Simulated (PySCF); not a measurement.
PySCF input (M06-2X/def2-TZVPD):

```python
from pyscf import gto, scf, dft

mol = gto.M(
    atom='''
    B     0.00000000    0.00000000    0.00000000
    O    -0.00000000   -0.00000000   -1.26121028
    O     0.00000000    0.00000000    1.26121028
    ''',
    basis='def2-tzvpd',
    charge=-1,
    spin=0,
    verbose=4,
)

mf = dft.RKS(mol, xc='m062x').density_fit(auxbasis='def2-universal-jkfit')
mf.grids.level = 4
mf.conv_tol = 1e-9
mf.max_cycle = 100
mf.max_memory = 1500
mf.kernel()
if not mf.converged:
    mf = mf.newton()
    mf.kernel(mf.make_rdm1())
mf.analyze()
```

Output:

```
PySCF version 2.14.0

[INPUT] verbose = 4
[INPUT] num. atoms = 3
[INPUT] num. electrons = 22
[INPUT] charge = -1
[INPUT] spin (= nelec alpha-beta = 2S) = 0
[INPUT] symmetry False subgroup None
[INPUT] Mole.unit = angstrom
[INPUT] Symbol           X                Y                Z      unit          X                Y                Z       unit  Magmom
[INPUT]  1 B      0.000000000000   0.000000000000   0.000000000000 AA    0.000000000000   0.000000000000   0.000000000000 Bohr   0.0
[INPUT]  2 O      0.000000000000   0.000000000000  -1.261210280000 AA    0.000000000000   0.000000000000  -2.383342014686 Bohr   0.0
[INPUT]  3 O      0.000000000000   0.000000000000   1.261210280000 AA    0.000000000000   0.000000000000   2.383342014686 Bohr   0.0

nuclear repulsion = 46.9928358203994
number of shells = 41
number of NR pGTOs = 162
number of NR cGTOs = 117
basis = def2-tzvpd
ecp = {}

******** <class 'pyscf.df.df_jk.DFRKS'> ********
method = DFRKS
initial guess = minao
damping factor = 0
level_shift factor = 0
DIIS = <class 'pyscf.scf.diis.CDIIS'>
diis_start_cycle = 1
diis_space = 8
diis_damp = 0
SCF conv_tol = 1e-09
SCF conv_tol_grad = None
SCF max_cycles = 100
direct_scf = False
XC library pyscf.dft.libxc version 7.1.2
    S. Lehtola, C. Steigemann, M. J. T. Oliveira, and M. A. L. Marques,  SoftwareX 7, 1–5 (2018)
XC functionals = m062x
    Y. Zhao and D. G. Truhlar,  Theor. Chem. Acc. 120, 215 (2008)
    Y. Zhao and D. G. Truhlar,  Theor. Chem. Acc. 120, 215 (2008)
radial grids:
    Treutler-Ahlrichs [JCP 102, 346 (1995); DOI:10.1063/1.469408] (M4) radial grids

becke partition: Becke, JCP 88, 2547 (1988); DOI:10.1063/1.454033
pruning grids: <function nwchem_prune>
grids dens level: 4
symmetrized grids: False
atomic radii adjust function: <function treutler_atomic_radii_adjust>
small_rho_cutoff = 0
Set gradient conv threshold to 3.16228e-05
Initial guess from minao.
tot grids = 84624
******** <class 'pyscf.df.df.DF'> ********
auxbasis = def2-universal-jkfit
init E= -175.512581155255
  HOMO = -0.455248878987082  LUMO = -0.0342350903919417  gap/eV = 11.45637
cycle= 1 E= -175.273017597313  delta_E= 0.24  |g|= 1.01  |ddm|= 1.68
  HOMO = 0.0435677729460479  LUMO = 0.15242359503107  gap/eV = 2.96212
cycle= 2 E= -175.103523199732  delta_E= 0.169  |g|= 1.45  |ddm|= 1.41
  HOMO = -0.11721037298803  LUMO = 0.14839925267399  gap/eV = 7.22761
cycle= 3 E= -175.470782886848  delta_E= -0.367  |g|= 0.0243  |ddm|= 0.944
  HOMO = -0.123804370627293  LUMO = 0.143554574613713  gap/eV = 7.27521
cycle= 4 E= -175.471024269912  delta_E= -0.000241  |g|= 0.00856  |ddm|= 0.594
  HOMO = -0.123223037598665  LUMO = 0.143677149918755  gap/eV = 7.26272
cycle= 5 E= -175.471047757208  delta_E= -2.35e-05  |g|= 0.00257  |ddm|= 0.0342
  HOMO = -0.12368342006825  LUMO = 0.143697172925279  gap/eV = 7.27580
cycle= 6 E= -175.471049879065  delta_E= -2.12e-06  |g|= 0.000527  |ddm|= 0.0103
  HOMO = -0.123595176393591  LUMO = 0.143708218139068  gap/eV = 7.27370
cycle= 7 E= -175.471049994455  delta_E= -1.15e-07  |g|= 3.38e-05  |ddm|= 0.00255
  HOMO = -0.123592843628243  LUMO = 0.143707253437846  gap/eV = 7.27361
cycle= 8 E= -175.471049994717  delta_E= -2.62e-10  |g|= 5.43e-06  |ddm|= 0.000181
  HOMO = -0.123593286123378  LUMO = 0.143707256691744  gap/eV = 7.27362
Extra cycle  E= -175.471049994728  delta_E= -1.15e-11  |g|= 3.16e-06  |ddm|= 2.95e-05
converged SCF energy = -175.471049994728
**** SCF Summaries ****
Total Energy =                        -175.471049994728247
Nuclear Repulsion Energy =              46.992835820399442
One-electron Energy =                 -339.638149245422994
Two-electron Energy =                  117.174263430295298
Two-electron Coulomb Energy =          138.634147573941704
DFT Exchange-Correlation Energy =      -21.459884143646399
HOMO-LUMO gap [eV] =                     7.273618253897832
**** MO energy ****
MO #1   energy= -19.3572993788059  occ= 2
MO #2   energy= -19.3572838520608  occ= 2
MO #3   energy= -6.81644442116765  occ= 2
MO #4   energy= -0.83658476086246  occ= 2
MO #5   energy= -0.829545639433933 occ= 2
MO #6   energy= -0.262400647179557 occ= 2
MO #7   energy= -0.237788611931339 occ= 2
MO #8   energy= -0.210481146557783 occ= 2
MO #9   energy= -0.21048114655777  occ= 2
MO #10  energy= -0.123593286123383 occ= 2
MO #11  energy= -0.123593286123378 occ= 2
MO #12  energy= 0.143707256691744  occ= 0
MO #13  energy= 0.182148010306765  occ= 0
MO #14  energy= 0.214490156748452  occ= 0
MO #15  energy= 0.215919962499686  occ= 0
MO #16  energy= 0.215919962499688  occ= 0
MO #17  energy= 0.225204099787438  occ= 0
MO #18  energy= 0.225204099787451  occ= 0
MO #19  energy= 0.286081976872719  occ= 0
MO #20  energy= 0.295204937238935  occ= 0
MO #21  energy= 0.295204940788393  occ= 0
MO #22  energy= 0.351737204405904  occ= 0
MO #23  energy= 0.351737204405909  occ= 0
MO #24  energy= 0.363419021257608  occ= 0
MO #25  energy= 0.386059434710159  occ= 0
MO #26  energy= 0.450278794192732  occ= 0
MO #27  energy= 0.458837573099334  occ= 0
MO #28  energy= 0.458837573099363  occ= 0
MO #29  energy= 0.478999032736314  occ= 0
MO #30  energy= 0.485456773933199  occ= 0
MO #31  energy= 0.485456773933221  occ= 0
MO #32  energy= 0.599220482331326  occ= 0
MO #33  energy= 0.648799775080552  occ= 0
MO #34  energy= 0.648799789463669  occ= 0
MO #35  energy= 0.660630920181693  occ= 0
MO #36  energy= 0.660630996975548  occ= 0
MO #37  energy= 0.698590358995273  occ= 0
MO #38  energy= 0.715359741778327  occ= 0
MO #39  energy= 0.715359741778349  occ= 0
MO #40  energy= 0.723927369521966  occ= 0
MO #41  energy= 0.723927369521987  occ= 0
MO #42  energy= 0.783044056164396  occ= 0
MO #43  energy= 0.903985929199886  occ= 0
MO #44  energy= 0.903986042582437  occ= 0
MO #45  energy= 0.961885682306253  occ= 0
MO #46  energy= 0.98739767622035   occ= 0
MO #47  energy= 1.02798261596237   occ= 0
MO #48  energy= 1.02798261596244   occ= 0
MO #49  energy= 1.04804377793682   occ= 0
MO #50  energy= 1.04804377793685   occ= 0
MO #51  energy= 1.14099522790146   occ= 0
MO #52  energy= 1.2269681468105    occ= 0
MO #53  energy= 1.26574058614881   occ= 0
MO #54  energy= 1.26574058614898   occ= 0
MO #55  energy= 1.31916059997625   occ= 0
MO #56  energy= 1.38893487176758   occ= 0
MO #57  energy= 1.38893487176766   occ= 0
MO #58  energy= 1.50693406524243   occ= 0
MO #59  energy= 1.66207420016399   occ= 0
MO #60  energy= 1.81734290462765   occ= 0
MO #61  energy= 1.81734410615089   occ= 0
MO #62  energy= 1.86010028136592   occ= 0
MO #63  energy= 1.96501293915003   occ= 0
MO #64  energy= 1.96501293915005   occ= 0
MO #65  energy= 1.97399222103537   occ= 0
MO #66  energy= 1.97399222343698   occ= 0
MO #67  energy= 2.17262246758957   occ= 0
MO #68  energy= 2.17262246758959   occ= 0
MO #69  energy= 2.27551395250433   occ= 0
MO #70  energy= 2.27551395250457   occ= 0
MO #71  energy= 2.28510563789135   occ= 0
MO #72  energy= 2.28511098463967   occ= 0
MO #73  energy= 2.43226257166174   occ= 0
MO #74  energy= 2.52144653833577   occ= 0
MO #75  energy= 2.52144705855519   occ= 0
MO #76  energy= 2.54814027341444   occ= 0
MO #77  energy= 2.75434743952326   occ= 0
MO #78  energy= 2.75434743952328   occ= 0
MO #79  energy= 2.84117732913255   occ= 0
MO #80  energy= 2.95324195674507   occ= 0
MO #81  energy= 2.9532419567451    occ= 0
MO #82  energy= 3.21463373359646   occ= 0
MO #83  energy= 3.39582418522539   occ= 0
MO #84  energy= 3.3958241852254    occ= 0
MO #85  energy= 3.55914897829882   occ= 0
MO #86  energy= 3.55914897829884   occ= 0
MO #87  energy= 3.74501404344376   occ= 0
MO #88  energy= 3.74774427476435   occ= 0
MO #89  energy= 4.45954791945148   occ= 0
MO #90  energy= 4.5823315803757    occ= 0
MO #91  energy= 5.42450996593996   occ= 0
MO #92  energy= 5.42450996593997   occ= 0
MO #93  energy= 5.47079589636431   occ= 0
MO #94  energy= 5.47079589636433   occ= 0
MO #95  energy= 5.50617592714932   occ= 0
MO #96  energy= 5.506185029661     occ= 0
MO #97  energy= 5.85035454937288   occ= 0
MO #98  energy= 5.85036492755355   occ= 0
MO #99  energy= 6.03460156884827   occ= 0
MO #100 energy= 6.03460156884831   occ= 0
MO #101 energy= 6.1147746985929    occ= 0
MO #102 energy= 6.13329998280134   occ= 0
MO #103 energy= 6.13329998280136   occ= 0
MO #104 energy= 6.6750893603564    occ= 0
MO #105 energy= 6.67512325002629   occ= 0
MO #106 energy= 6.77778601756485   occ= 0
MO #107 energy= 6.77782233402894   occ= 0
MO #108 energy= 6.81773162302696   occ= 0
MO #109 energy= 6.9695963198179    occ= 0
MO #110 energy= 6.96959631981791   occ= 0
MO #111 energy= 7.17303486419801   occ= 0
MO #112 energy= 7.17303486419802   occ= 0
MO #113 energy= 7.39290947233668   occ= 0
MO #114 energy= 7.50474532090787   occ= 0
MO #115 energy= 17.5060230295486   occ= 0
MO #116 energy= 44.4662821596459   occ= 0
MO #117 energy= 44.5379543662631   occ= 0
 ** Mulliken pop on meta-lowdin orthogonal AOs  **
 ** Mulliken pop  **
pop of  0 B 1s            1.99973
pop of  0 B 2s            0.57706
pop of  0 B 3s            0.00970
pop of  0 B 4s            0.00031
pop of  0 B 5s            0.00080
pop of  0 B 6s            0.00009
pop of  0 B 2px           0.60068
pop of  0 B 2py           0.60068
pop of  0 B 2pz           0.69596
pop of  0 B 3px           0.00223
pop of  0 B 3py           0.00223
pop of  0 B 3pz           0.02767
pop of  0 B 4px           0.00012
pop of  0 B 4py           0.00012
pop of  0 B 4pz           0.00209
pop of  0 B 3dxy          0.00000
pop of  0 B 3dyz          0.01423
pop of  0 B 3dz^2         0.00077
pop of  0 B 3dxz          0.01423
pop of  0 B 3dx2-y2       0.00000
pop of  0 B 4dxy          0.00000
pop of  0 B 4dyz          0.00009
pop of  0 B 4dz^2         0.00045
pop of  0 B 4dxz          0.00009
pop of  0 B 4dx2-y2       0.00000
pop of  0 B 5dxy          0.00000
pop of  0 B 5dyz          0.00263
pop of  0 B 5dz^2         0.00084
pop of  0 B 5dxz          0.00263
pop of  0 B 5dx2-y2       0.00000
pop of  0 B 4f-3          0.00000
pop of  0 B 4f-2          0.00000
pop of  0 B 4f-1          0.00102
pop of  0 B 4f+0          0.00188
pop of  0 B 4f+1          0.00102
pop of  0 B 4f+2          0.00000
pop of  0 B 4f+3          0.00000
pop of  1 O 1s            1.99998
pop of  1 O 2s            1.64060
pop of  1 O 3s            0.00819
pop of  1 O 4s            0.00122
pop of  1 O 5s            0.00055
pop of  1 O 6s            0.00048
pop of  1 O 2px           1.68000
pop of  1 O 2py           1.68000
pop of  1 O 2pz           1.67433
pop of  1 O 3px           0.00553
pop of  1 O 3py           0.00553
pop of  1 O 3pz           0.00267
pop of  1 O 4px           0.00030
pop of  1 O 4py           0.00030
pop of  1 O 4pz           0.00103
pop of  1 O 5px           0.00033
pop of  1 O 5py           0.00033
pop of  1 O 5pz           0.00154
pop of  1 O 3dxy          0.00000
pop of  1 O 3dyz          0.00198
pop of  1 O 3dz^2         0.00866
pop of  1 O 3dxz          0.00198
pop of  1 O 3dx2-y2       0.00000
pop of  1 O 4dxy          0.00000
pop of  1 O 4dyz          0.00011
pop of  1 O 4dz^2         0.00123
pop of  1 O 4dxz          0.00011
pop of  1 O 4dx2-y2       0.00000
pop of  1 O 5dxy          0.00000
pop of  1 O 5dyz          0.00107
pop of  1 O 5dz^2         0.00005
pop of  1 O 5dxz          0.00107
pop of  1 O 5dx2-y2       0.00000
pop of  1 O 4f-3          0.00000
pop of  1 O 4f-2          0.00000
pop of  1 O 4f-1          0.00016
pop of  1 O 4f+0          0.00080
pop of  1 O 4f+1          0.00016
pop of  1 O 4f+2          0.00000
pop of  1 O 4f+3          0.00000
pop of  2 O 1s            1.99998
pop of  2 O 2s            1.64060
pop of  2 O 3s            0.00819
pop of  2 O 4s            0.00122
pop of  2 O 5s            0.00055
pop of  2 O 6s            0.00048
pop of  2 O 2px           1.68000
pop of  2 O 2py           1.68000
pop of  2 O 2pz           1.67433
pop of  2 O 3px           0.00553
pop of  2 O 3py           0.00553
pop of  2 O 3pz           0.00267
pop of  2 O 4px           0.00030
pop of  2 O 4py           0.00030
pop of  2 O 4pz           0.00103
pop of  2 O 5px           0.00033
pop of  2 O 5py           0.00033
pop of  2 O 5pz           0.00154
pop of  2 O 3dxy          0.00000
pop of  2 O 3dyz          0.00198
pop of  2 O 3dz^2         0.00866
pop of  2 O 3dxz          0.00198
pop of  2 O 3dx2-y2       0.00000
pop of  2 O 4dxy          0.00000
pop of  2 O 4dyz          0.00011
pop of  2 O 4dz^2         0.00123
pop of  2 O 4dxz          0.00011
pop of  2 O 4dx2-y2       0.00000
pop of  2 O 5dxy          0.00000
pop of  2 O 5dyz          0.00107
pop of  2 O 5dz^2         0.00005
pop of  2 O 5dxz          0.00107
pop of  2 O 5dx2-y2       0.00000
pop of  2 O 4f-3          0.00000
pop of  2 O 4f-2          0.00000
pop of  2 O 4f-1          0.00016
pop of  2 O 4f+0          0.00080
pop of  2 O 4f+1          0.00016
pop of  2 O 4f+2          0.00000
pop of  2 O 4f+3          0.00000
 ** Mulliken atomic charges  **
charge of    0B =      0.44063
charge of    1O =     -0.72031
charge of    2O =     -0.72031

WARN: System has nonzero charge -1; the dipole moment is origin-dependent.
Location of origin: [0. 0. 0.]

Dipole moment(X, Y, Z, Debye):  0.00000, -0.00000,  0.00000
```

This state (charge -1, singlet) is run at the relaxed geometry of the species with charge 0 and multiplicity 2.
